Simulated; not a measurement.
Program: an electronic-structure code. Geometries: PBE0-D4/def2-TZVP. ΔE: electronic, gas phase. CCSD(T)/CBS is the MP2 limit (def2-TZVPP, def2-QZVPP) plus CCSD(T) − MP2 in def2-TZVPP, frozen cores. Each species was taken in one conformer, which may not be the lowest.

Reaction (ligand exchange at the Si–N bond): `BN(C)[SiH3]` + `F[SiH](F)S` → `F[SiH](F)S[SiH3]` + `BNC`

| species | SCS-MP2/def2-QZVPP energy (Eh) |
| --- | --- |
| `BN(C)[SiH3]` | -411.38820 |
| `F[SiH](F)S` | -887.68713 |
| `F[SiH](F)S[SiH3]` | -1177.96846 |
| `BNC` | -121.11614 |

**Question.** Work out ΔE.

**Answer.** ΔE = (-1177.96846) + (-121.11614) − (-411.38820) − (-887.68713) = -0.00927 Eh = -24.3 kJ/mol. CCSD(T)/CBS gives -27.0 kJ/mol.

Largest T1 diagnostic among the species: 0.012.

Wall-clock times of runs on species here: PBE0-D4/def2-TZVP vibrational analysis (3 runs), 28 s to 3.8 min each. They ran on 2 to 4 threads of Arm Neoverse V2 (where recorded). Some shared hosts; development build.
